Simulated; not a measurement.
Bh III, configuration [Rn] 5f13 6d5 7s1 (not the ground configuration).

Calculated with a radial shooting solver on a logarithmic mesh with Libxc functionals: Dirac Kohn-Sham, BLYP, spin-unpolarised, spherical densities, point nucleus; open shells fill j = l - 1/2 first.

Energy parts (eV):
part                       energy
total                 -1139747.64
kinetic                1575301.87
electron-nucleus      -3107191.72
Hartree                 409642.23
exchange-correlation    -17500.02

Orbitals (lengths in bohr, moments of r in powers of bohr; <r^-3> diverges for s and p1/2; r(90%) holds 90 % of the orbital's charge):
[
 {"orbital": "1s1/2", "occ.": "2", "eigenvalue (eV)": "-170203.9", "<1/r>": "169.8", "r(90%)": "0.0201", "<r^-3>": "-"},
 {"orbital": "2s1/2", "occ.": "2", "eigenvalue (eV)": "-33846.94", "<1/r>": "44.62", "r(90%)": "0.0703", "<r^-3>": "-"},
 {"orbital": "2p1/2", "occ.": "2", "eigenvalue (eV)": "-32746.79", "<1/r>": "44.30", "r(90%)": "0.0599", "<r^-3>": "-"},
 {"orbital": "2p3/2", "occ.": "4", "eigenvalue (eV)": "-24324.61", "<1/r>": "27.22", "r(90%)": "0.0767", "<r^-3>": "62080"},
 {"orbital": "3s1/2", "occ.": "2", "eigenvalue (eV)": "-8958.332", "<1/r>": "15.74", "r(90%)": "0.171", "<r^-3>": "-"},
 {"orbital": "3p1/2", "occ.": "2", "eigenvalue (eV)": "-8468.043", "<1/r>": "15.57", "r(90%)": "0.164", "<r^-3>": "-"},
 {"orbital": "3p3/2", "occ.": "4", "eigenvalue (eV)": "-6452.082", "<1/r>": "11.02", "r(90%)": "0.195", "<r^-3>": "16500"},
 {"orbital": "3d3/2", "occ.": "4", "eigenvalue (eV)": "-5743.146", "<1/r>": "10.92", "r(90%)": "0.173", "<r^-3>": "2979"},
 {"orbital": "3d5/2", "occ.": "6", "eigenvalue (eV)": "-5380.955", "<1/r>": "10.19", "r(90%)": "0.181", "<r^-3>": "2063"},
 {"orbital": "4s1/2", "occ.": "2", "eigenvalue (eV)": "-2503.262", "<1/r>": "6.705", "r(90%)": "0.356", "<r^-3>": "-"},
 {"orbital": "4p1/2", "occ.": "2", "eigenvalue (eV)": "-2275.073", "<1/r>": "6.565", "r(90%)": "0.355", "<r^-3>": "-"},
 {"orbital": "4p3/2", "occ.": "4", "eigenvalue (eV)": "-1711.407", "<1/r>": "5.014", "r(90%)": "0.412", "<r^-3>": "4725"},
 {"orbital": "4d3/2", "occ.": "4", "eigenvalue (eV)": "-1371.660", "<1/r>": "4.845", "r(90%)": "0.411", "<r^-3>": "827.1"},
 {"orbital": "4d5/2", "occ.": "6", "eigenvalue (eV)": "-1276.819", "<1/r>": "4.584", "r(90%)": "0.426", "<r^-3>": "553.3"},
 {"orbital": "4f5/2", "occ.": "6", "eigenvalue (eV)": "-829.7315", "<1/r>": "4.362", "r(90%)": "0.412", "<r^-3>": "148.0"},
 {"orbital": "4f7/2", "occ.": "8", "eigenvalue (eV)": "-802.3888", "<1/r>": "4.265", "r(90%)": "0.419", "<r^-3>": "135.2"},
 {"orbital": "5s1/2", "occ.": "2", "eigenvalue (eV)": "-632.7758", "<1/r>": "3.073", "r(90%)": "0.698", "<r^-3>": "-"},
 {"orbital": "5p1/2", "occ.": "2", "eigenvalue (eV)": "-535.3159", "<1/r>": "2.950", "r(90%)": "0.720", "<r^-3>": "-"},
 {"orbital": "5p3/2", "occ.": "4", "eigenvalue (eV)": "-379.8842", "<1/r>": "2.350", "r(90%)": "0.838", "<r^-3>": "1295"},
 {"orbital": "5d3/2", "occ.": "4", "eigenvalue (eV)": "-242.2271", "<1/r>": "2.140", "r(90%)": "0.914", "<r^-3>": "200.9"},
 {"orbital": "5d5/2", "occ.": "6", "eigenvalue (eV)": "-219.7309", "<1/r>": "2.033", "r(90%)": "0.953", "<r^-3>": "131.5"},
 {"orbital": "5f5/2", "occ.": "6", "eigenvalue (eV)": "-61.4530", "<1/r>": "1.616", "r(90%)": "1.24", "<r^-3>": "23.72"},
 {"orbital": "5f7/2", "occ.": "7", "eigenvalue (eV)": "-57.2427", "<1/r>": "1.574", "r(90%)": "1.27", "<r^-3>": "21.19"},
 {"orbital": "6s1/2", "occ.": "2", "eigenvalue (eV)": "-119.6335", "<1/r>": "1.328", "r(90%)": "1.47", "<r^-3>": "-"},
 {"orbital": "6p1/2", "occ.": "2", "eigenvalue (eV)": "-87.3080", "<1/r>": "1.207", "r(90%)": "1.62", "<r^-3>": "-"},
 {"orbital": "6p3/2", "occ.": "4", "eigenvalue (eV)": "-58.2861", "<1/r>": "0.9491", "r(90%)": "1.97", "<r^-3>": "224.9"},
 {"orbital": "6d3/2", "occ.": "4", "eigenvalue (eV)": "-23.6910", "<1/r>": "0.6895", "r(90%)": "2.79", "<r^-3>": "19.99"},
 {"orbital": "6d5/2", "occ.": "1", "eigenvalue (eV)": "-21.5421", "<1/r>": "0.6445", "r(90%)": "2.97", "<r^-3>": "12.25"},
 {"orbital": "7s1/2", "occ.": "1", "eigenvalue (eV)": "-23.2368", "<1/r>": "0.5007", "r(90%)": "3.64", "<r^-3>": "-"}
]

The highest occupied level is 6d5/2 at -21.542 eV. Summed over all electrons, <r^2> = 62.27 bohr^2, which gives a Langevin (diamagnetic) susceptibility term of -49.3 x 10^-6 cm^3/mol.

Timing: the calculation behind this took 0.24 s on one thread (processor not recorded).
